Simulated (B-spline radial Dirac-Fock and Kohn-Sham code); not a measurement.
Radiative decay of the 3d5/2 hole in At²⁺

System: the At²⁺ ion in the configuration 1s2 2s2 2p6 3s2 3p6 3d10 4s2 4p6 4d10 4f14 5s2 5p6 5d10 6s2 6p3.

These are calculated numbers from a radial finite-basis atomic code; the model is independent-particle radiative and Coulomb Auger rates from relativistic LDA hole-state orbitals, with Dirac-Fock energies.

| line | multipole | energy (eV) | width (meV) | share (%) |
| --- | --- | --- | --- | --- |
| Mζ1 | E1 | 2024.0 | 2.90 | 2.95 |
| Mα2 | E1 | 2576.6 | 4.60 | 4.69 |
| Mα1 | E1 | 2582.8 | 90.0 | 91.7 |
| M5-O3 | E1 | 2665.2 | 0.589 | 0.601 |
| M5-P3 | E1 | 2784.7 | 0.0435 | 0.0443 |

The listed lines hold 100.0 % of the radiative rate. The radiative width is 0.0981 eV in the length form and 0.0985 eV in the velocity form; the two differ because the transition energies are not eigenvalue differences of the potential that gave the orbitals.
